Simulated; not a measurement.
Results of a calculation; reference values are marked as such.
Fm LXVII, configuration [Ar] 3d10 4s2 4p4. Level of theory: scalar-relativistic Kohn-Sham, LB94 model potential, spin-polarised, spherical densities, finite nucleus; open shells are filled with parallel spins first (spin-orbit coupling, left out, can overturn this in heavy ions); Fermi nuclear charge, rms radius 5.89 fm (estimated from 0.836 A^(1/3) + 0.57 fm) (a radial shooting solver on a logarithmic mesh with Libxc functionals).

Unscreened Slater integrals over Kohn-Sham orbitals (eV). They are taken over the spin-up orbitals.

| integral | value |
|---|---|
| F0(4p,4p) | 90.578 |
| F2(4p,4p) | 46.702 |
| F0(4p,4s) | 92.964 |
| G1(4p,4s) | 61.540 |
| F0(4p,3d) | 114.26 |
| F2(4p,3d) | 34.029 |
| G1(4p,3d) | 10.958 |
| G3(4p,3d) | 11.212 |
| F0(4s,4s) | 95.700 |
| F0(4s,3d) | 118.94 |
| G2(4s,3d) | 12.153 |
| F0(3d,3d) | 202.90 |
| F2(3d,3d) | 104.16 |
| F4(3d,3d) | 67.206 |

Derived for the open shells (J is the average intra-shell exchange parameter used in DFT+U). 4p: J = F2/5 = 9.340 eV.

Timing: the run behind this needed 0.17 s on one thread (processor not recorded).
